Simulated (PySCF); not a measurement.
## Adding and removing an electron: AtC

UHF-CCSD(T); basis At cc-pVDZ-PP with ECP60, C cc-pVDZ; scalar-relativistic core potentials; PySCF 2.14. Neutral (UHF): doublet (π ↑), Re = 2.186 Å, ωe = 556 cm⁻¹, De = 2.13 eV.

AtC⁺ (RHF): singlet (closed shell), Re = 2.044 Å, ωe = 713 cm⁻¹. The energies at the minima are -299.29225 hartree for AtC and -299.00527 for AtC⁺.

(1) Work out the adiabatic ionisation energy, without and with harmonic zero-point energies (1 hartree = 27.2114 eV, 1 eV = 8065.5 cm⁻¹), and the change of the bond length.

Correlated steps freeze 5 core orbitals. Correlated levels converge slowly with the basis: in double zeta they bind strong bonds too weakly, by up to about 1 eV, and carry superposition errors of some tenths. These are scalar-relativistic numbers at best; spin–orbit coupling would shift them, the dissociation energy most. The CCSD T1 diagnostic is raised in AtC⁺, a sign that a single reference may not be enough there. States were picked by a PBE0 search and need not be the measured ground states.

Neutral and ion stand on different kinds of reference determinant, which adds to the error of the difference.

Answers

(1) At CCSD(T): 0.28698 hartree = 7.809 eV between the minima; the zero-point term (713.0 − 556.0)/2 cm⁻¹ = +0.010 eV makes it 7.819 eV. Re changes by -14.2 pm against the neutral. The electron leaves a π orbital, and the shorter bond of the ion fits an antibonding orbital, or a change in how ionic the bond is.
